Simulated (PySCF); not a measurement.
From one molecule to another.

First species: C₇H₁₅As.
SMILES: `C=CC[As](C)C(C)C`

Second species: C5H13NSi2.
Z-matrix (Å and degrees, PBE0-D3(BJ)/def2-SVP geometry), rows numbered from 1:
```
C 
C   1  1.3362
C   2  1.4920  1  125.81
Si  3  1.8935  2  109.85  1    98.88
C   4  1.8934  3  112.51  2    57.93
C   5  1.5416  4  108.54  3   147.93
Si  6  1.8922  5  107.82  4   -36.19
N   7  1.7450  6   98.70  5    28.91
H   1  1.0949  2  121.53  3     3.10
H   1  1.0927  2  121.36  3  -177.23
H   2  1.0980  1  118.18  3   176.62
H   3  1.1028  2  111.14  1   -21.58
H   3  1.1031  2  111.60  1  -141.84
H   4  1.5001  3  106.75  2   -66.44
H   5  1.1020  4  112.69  3   -87.15
H   5  1.1050  4  106.89  3    29.25
H   6  1.1020  5  112.41  4  -161.52
H   6  1.1039  5  110.06  4    80.08
H   7  1.4982  6  113.13  5   148.36
H   7  1.5012  6  112.66  5   -90.70
H   8  1.0137  4  122.70  3    54.62
```

Levels: CAM-B3LYP/def2-SVPD for HOMO energy, LUMO energy, HOMO–LUMO gap and static isotropic polarisability; TDDFT CAM-B3LYP/def2-SVPD for lowest singlet excitation; TDA CAM-B3LYP/def2-SVPD for lowest triplet excitation (Tamm–Dancoff); ΔSCF CAM-B3LYP/def2-SVPD for vertical ionisation energy. Geometries: PBE0-D3(BJ)/def2-SVP. All species are isolated and taken at one optimised geometry, non-relativistic unless stated. Electronic properties by PySCF.

Dipoles, sizes and rotational constants follow the conformer. The torsions of the flexible species, by atom-mapped SMILES:
- `[CH2:1]=[CH:2][CH2:3][As:4]([CH3:5])[CH:6]([CH3:7])[CH3:8]`: C1–C2–C3–As4 100°, C2–C3–As4–C5 -57°, C3–As4–C6–C7 66°

The conformers of `C=CC[Si@H]1CC[SiH2]N1` aren't listed.

Question: Which has the higher vertical ionisation energy?

Answer: The second: 8.82 eV against 8.27 eV, a difference of 0.55 eV.

Question: Which has the higher S1 energy?

Answer: The second: 6.31 eV against 5.88 eV, a difference of 0.43 eV.

Question: Which has the higher HOMO energy?

Answer: The first: -7.63 eV against -8.19 eV, a difference of 0.56 eV.

Question: Which of the two has the higher LUMO energy, and by how much?

Answer: The second: 1.12 eV against 1.03 eV, a difference of 0.09 eV.

Question: Which has the higher HOMO–LUMO gap?

Answer: The second: 9.31 eV against 8.66 eV, a difference of 0.65 eV.

Question: Which of the two has the higher static isotropic polarisability, and by how much?

Answer: The first: 119.7 au against 117.5 au, a difference of 2.2 au.

Question: Which of the two has the higher T1 energy, and by how much?

Answer: The second: 4.19 eV against 4.12 eV, a difference of 0.07 eV.

On the first: The vertical singlet–triplet gap S1 − T1 is 1.76 eV (TDDFT singlet less Tamm–Dancoff triplet; S1: HOMO→LUMO, weight 0.93; T1: HOMO−1→LUMO, weight 0.46, beside HOMO→LUMO, weight 0.30). The polarisability is 17.75 Å³ as a volume (1 au = 0.148185 Å³), or 1.33 au for each of the 90 electrons. The calculation is non-relativistic and has no spin–orbit coupling, an omission that weighs most on arsenic.

On the second: The principal polarisabilities are 98.0, 104.9 and 149.7 au; their mean is the isotropic value. S1 lies 3.00 eV below the HOMO–LUMO gap.

Time and hardware: of two timed runs behind this (TDDFT CAM-B3LYP/def2-SVPD; inputs of 21 to 23 atoms), the shorter needed 4.3 min of wall time and the longer 5.1 min, on one thread of Intel Xeon Platinum 8488C (where recorded). Some hosts were shared with other jobs.
